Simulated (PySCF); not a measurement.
B3LYP has the VWN-RPA correlation part, as in Gaussian. 

The numbers are results of B3LYP-D3(BJ)/def2-TZVP in PySCF 2.14.0, not measurements.

```python
import json, numpy as np
from pyscf import gto, dft
from fastk import lowrank_exchange
atoms = """
Br     1.765298    -0.373700    -0.748427
C     -0.000006     0.000030     0.000086
Br    -0.191948     1.922857     0.286797
Br    -0.196328    -0.935476     1.703793
Br    -1.377015    -0.613711    -1.242250
"""
def scf(charge, spin, dm0=None):
    mol = gto.M(atom=atoms, basis='def2-tzvp', ecp={}, charge=charge, spin=spin, verbose=4, max_memory=3780)
    mf = dft.KS(mol, xc='b3lyp').density_fit(auxbasis="def2-universal-jkfit")
    mf.disp = 'd3bj'
    mf.grids.level = 3
    mf.conv_tol = 1e-8
    mf.max_cycle = 60
    mf.kernel(dm0)
    if not mf.converged:
        mf = mf.newton().run(mf.mo_coeff, mf.mo_occ).undo_soscf()
    return mf
mf = scf(0, 0)
lowrank_exchange(mf)  # same exchange matrices as the stock routine, built faster for response steps
e, occ = np.ravel(mf.mo_energy), np.ravel(mf.mo_occ)
ev = 27.211386245988
occupied, empty = np.sort(e[occ > 0]) * ev, np.sort(e[occ == 0]) * ev
print("highest occupied levels (eV):", np.round(occupied[-6:], 3))
print("lowest empty levels (eV):", np.round(empty[:6], 3))
res = dict(converged=bool(mf.converged), energy=mf.e_tot, dispersion=float(mf.get_dispersion()) if mf.do_disp() else 0.0, nlc=bool(mf.do_nlc()), nao=mf.mol.nao, cycles=mf.cycles,
           occupied=occupied[-8:].tolist(), empty=empty[:8].tolist(), dipole=mf.dip_moment().tolist(), s2=float(mf.spin_square()[0]),
           mulliken=mf.mulliken_pop(verbose=3)[1].tolist(), meta_lowdin=mf.mulliken_meta(verbose=3)[1].tolist())
mf.grids = dft.gen_grid.Grids(mf.mol).set(level=1).build()  # coarser grid for the response steps
for singlet, n in ((True, 6), (False, 3)):
    td = mf.TDA(); td.singlet = singlet; td.nstates = n; td.conv_tol = 1e-4; td.kernel(); td.analyze(verbose=3)
    res["singlets" if singlet else "triplets"] = dict(e=(td.e * ev).tolist(), converged=np.ravel(td.converged).tolist(), f=td.oscillator_strength().tolist() if singlet else None)
json.dump(res, open("result.json", "w"))
```

Output (fastk is a local helper that only speeds up exchange builds; the second block of atomic charges is the meta-Löwdin one):

```
nuclear repulsion = 1446.76696755702
number of shells = 75
number of NR pGTOs = 458
number of NR cGTOs = 223
basis = def2-tzvp
ecp = {}

******** <class 'pyscf.df.df_jk.DFRKS'> ********
method = DFRKS
initial guess = minao
damping factor = 0
level_shift factor = 0
DIIS = <class 'pyscf.scf.diis.CDIIS'>
diis_start_cycle = 1
diis_space = 8
diis_damp = 0
SCF conv_tol = 1e-08
SCF conv_tol_grad = None
SCF max_cycles = 60
direct_scf = False
XC library pyscf.dft.libxc version 7.1.2
    S. Lehtola, C. Steigemann, M. J. T. Oliveira, and M. A. L. Marques,  SoftwareX 7, 1–5 (2018)
XC functionals = b3lyp
    P. J. Stephens, F. J. Devlin, C. F. Chabalowski, and M. J. Frisch,  J. Phys. Chem. 98, 11623 (1994)
radial grids:
    Treutler-Ahlrichs [JCP 102, 346 (1995); DOI:10.1063/1.469408] (M4) radial grids

becke partition: Becke, JCP 88, 2547 (1988); DOI:10.1063/1.454033
grids dens level: 3
symmetrized grids: False
small_rho_cutoff = 0
Initial guess from minao.
tot grids = 95816
******** <class 'pyscf.df.df.DF'> ********
auxbasis = def2-universal-jkfit
Calc dispersion correction with DFTD3.
Parameters: xc=b3lyp, version=d3bj, atm=False
init E= -10331.0942876162
  HOMO = -0.291940135592529  LUMO = -0.121240955983151  gap/eV = 4.64496
cycle= 1 E= -10334.7328448281  delta_E= -3.64  |g|= 0.796  |ddm|= 2.43
  HOMO = -0.318288060155009  LUMO = -0.181909124490616  gap/eV = 3.71106
cycle= 2 E= -10334.2742835867  delta_E= 0.459  |g|= 1.61  |ddm|= 1.25
  HOMO = -0.291568838656408  LUMO = -0.10135247743462  gap/eV = 5.17605
cycle= 3 E= -10334.8203159721  delta_E= -0.546  |g|= 0.315  |ddm|= 1.01
  HOMO = -0.293697648878613  LUMO = -0.11058854423581  gap/eV = 4.98265
cycle= 4 E= -10334.834526323  delta_E= -0.0142  |g|= 0.0609  |ddm|= 0.188
  HOMO = -0.295184836899596  LUMO = -0.10905066811517  gap/eV = 5.06497
cycle= 5 E= -10334.8353417567  delta_E= -0.000815  |g|= 0.0044  |ddm|= 0.0392
  HOMO = -0.294492127986386  LUMO = -0.108419712992113  gap/eV = 5.06329
cycle= 6 E= -10334.8353454028  delta_E= -3.65e-06  |g|= 0.00111  |ddm|= 0.00575
  HOMO = -0.294594680974992  LUMO = -0.108475463873017  gap/eV = 5.06456
cycle= 7 E= -10334.8353456877  delta_E= -2.85e-07  |g|= 0.000135  |ddm|= 0.000982
  HOMO = -0.294610476138483  LUMO = -0.108492458559969  gap/eV = 5.06453
cycle= 8 E= -10334.8353456929  delta_E= -5.18e-09  |g|= 2.13e-05  |ddm|= 0.00021
  HOMO = -0.294606228896986  LUMO = -0.108485383576824  gap/eV = 5.06461
Extra cycle  E= -10334.8353456928  delta_E= 3.64e-11  |g|= 2.67e-05  |ddm|= 4.48e-05
converged SCF energy = -10334.8353456928
highest occupied levels (eV): [-8.81  -8.809 -8.809 -8.017 -8.017 -8.017]
lowest empty levels (eV): [-2.952 -1.155 -1.155 -1.155  2.717  4.351]
Calc dispersion correction with DFTD3.
Parameters: xc=b3lyp, version=d3bj, atm=False
Dipole moment(X, Y, Z, Debye):  0.00001, -0.00001,  0.00007
 ** Mulliken atomic charges  **
charge of    0Br =      0.00185
charge of    1C =     -0.00740
charge of    2Br =      0.00185
charge of    3Br =      0.00187
charge of    4Br =      0.00183
 ** Mulliken atomic charges  **
charge of    0Br =      0.01732
charge of    1C =     -0.06929
charge of    2Br =      0.01733
charge of    3Br =      0.01733
charge of    4Br =      0.01731
tot grids = 34512

******** <class 'pyscf.tdscf.rks.TDA'> for <class 'pyscf.df.df_jk.DFRKS'> ********
nstates = 6 singlet
deg_eia_thresh = 1.000e-03
wfnsym = None
conv_tol = 0.0001
eigh lindep = 1e-12
eigh level_shift = 0
eigh max_cycle = 100

Excitation energies (eV)
[4.01751371 4.01764852 4.01781022 4.94430514 4.94455941 4.94483715]

** Singlet excitation energies and oscillator strengths **
Excited State   1:      4.01751 eV    308.61 nm  f=0.0000
Excited State   2:      4.01765 eV    308.60 nm  f=0.0000
Excited State   3:      4.01781 eV    308.59 nm  f=0.0000
Excited State   4:      4.94431 eV    250.76 nm  f=0.0211
Excited State   5:      4.94456 eV    250.75 nm  f=0.0211
Excited State   6:      4.94484 eV    250.73 nm  f=0.0211

******** <class 'pyscf.tdscf.rks.TDA'> for <class 'pyscf.df.df_jk.DFRKS'> ********
nstates = 3 triplet
deg_eia_thresh = 1.000e-03
wfnsym = None
conv_tol = 0.0001
eigh lindep = 1e-12
eigh level_shift = 0
eigh max_cycle = 100

Excitation energies (eV)
[3.6258551  3.62594501 3.62606324]

** Triplet excitation energies and oscillator strengths **
Excited State   1:      3.62586 eV    341.94 nm  f=0.0000
Excited State   2:      3.62595 eV    341.94 nm  f=0.0000
Excited State   3:      3.62606 eV    341.93 nm  f=0.0000
```

Cost: very roughly 2.7 core-minutes.
